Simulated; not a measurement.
Trend from Hf2+ to Rn2+: ionisation energy by Delta-SCF between NIST ground configurations, and size. Method: Dirac Kohn-Sham, PBEsol, spin-unpolarised, spherical densities, finite nucleus; open shells fill j = l - 1/2 first; Fermi nuclear charge, rms radius of each element as measured or else 0.836 A^(1/3) + 0.57 fm; computed with a radial shooting solver on a logarithmic mesh with Libxc functionals.

| species | configuration | configuration of the ion | IE (eV) | NIST (eV) | kind | outermost | <r> outermost (bohr) |
|---|---|---|---|---|---|---|---|
| Hf2+ | [Xe] 4f14 5d2 | [Xe] 4f14 5d1 | 22.041 | 22.55 | theory | 5d3/2 | 2.08 |
| Ta2+ | [Xe] 4f14 5d3 | [Xe] 4f14 5d2 | 23.873 | 23 | theory | 5d3/2 | 1.96 |
| W2+ | [Xe] 4f14 5d4 | [Xe] 4f14 5d3 | 25.668 | 26.0 | semi-emp. | 5d3/2 | 1.85 |
| Re2+ | [Xe] 4f14 5d5 | [Xe] 4f14 5d4 | 26.451 | 27 | theory | 5d5/2 | 1.81 |
| Os2+ | [Xe] 4f14 5d6 | [Xe] 4f14 5d5 | 28.154 | 25 | theory | 5d5/2 | 1.73 |
| Ir2+ | [Xe] 4f14 5d7 | [Xe] 4f14 5d6 | 29.827 | 28 | theory | 5d5/2 | 1.65 |
| Pt2+ | [Xe] 4f14 5d8 | [Xe] 4f14 5d7 | 31.478 | 29 | theory | 5d5/2 | 1.58 |
| Au2+ | [Xe] 4f14 5d9 | [Xe] 4f14 5d8 | 33.111 | 30 | theory | 5d5/2 | 1.52 |
| Hg2+ | [Xe] 4f14 5d10 | [Xe] 4f14 5d9 | 34.730 | 34.49 | exp. | 5d5/2 | 1.46 |
| Tl2+ | [Xe] 4f14 5d10 6s1 | [Xe] 4f14 5d10 | 30.150 | 29.852 | exp. | 6s1/2 | 2.26 |
| Pb2+ | [Hg] | [Xe] 4f14 5d10 6s1 | 32.461 | 31.937 | exp. | 6s1/2 | 2.17 |
| Bi2+ | [Hg] 6p1 | [Hg] | 25.409 | 25.571 | exp. | 6p1/2 | 2.43 |
| Po2+ | [Hg] 6p2 | [Hg] 6p1 | 27.651 | 27 | semi-emp. | 6p1/2 | 2.31 |
| At2+ | [Hg] 6p3 | [Hg] 6p2 | 26.119 | 26.58 | semi-emp. | 6p3/2 | 2.43 |
| Rn2+ | [Hg] 6p4 | [Hg] 6p3 | 28.166 | 29 | semi-emp. | 6p3/2 | 2.32 |

Reference values: NIST Atomic Spectra Database (exp. = measured, semi-emp. = semi-empirical, theory = theoretical value adopted there). Spin polarisation and multiplet splitting are left out, so open shells lie too high by an amount that depends on their filling.

Beside tabulated values, note that spin-unpolarised runs miss the spin-polarisation part of the exchange energy of open shells.

Run times: 30 timed runs behind this took 0.17 to 0.2 s of wall time each (median 0.19 s), on one thread (processor not recorded).
